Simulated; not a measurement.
Coupled-cluster diagnostics for Cu(PMe2H)H (C2H8CuP).

Geometry of the singlet (PBE-D4/def2-SVP):

```csv
atom,x (Å),y (Å),z (Å)
Cu1,1.793,-1.604,-0.384
P2,-0.110,-0.514,-0.177
C3,-0.515,0.093,1.522
C4,-0.299,0.994,-1.230
H5,-1.331,-1.202,-0.498
H6,-0.572,-0.771,2.213
H7,-1.471,0.653,1.551
H8,0.307,0.751,1.867
H9,0.533,1.690,-1.002
H10,-0.219,0.705,-2.296
H11,-1.266,1.508,-1.058
H12,3.147,-2.301,-0.506
```

Correlated methods freeze 16 core orbitals.

(1) Estimate the CCSD(T) correlation energy, the shares of MP2 and (T), T1 and the reference's ⟨S²⟩ for: charge 0, singlet, own geometry in def2-TZVP; and the rough time on 4 threads of Arm Neoverse V1 on a shared host.

Results:

(1) 
```json
{"state": "charge 0, singlet, own geometry", "basis": "def2-TZVP", "correlation (eV)": "-27.177", "MP2 share (%)": "97.6", "(T) share (%)": "4.1", "T1": "0.023", "⟨S²⟩ (pure)": "0.00 (0.00)", "wall time": "56 s"}
```
Customary marks for T1 are 0.02 (closed shells), 0.045 (open shells) and about 0.05 (3d metals). T1 exceeds 0.02 in 1 of 1 rows and 0.045 in 0; the higher it lies, the less the single-reference result can be trusted.
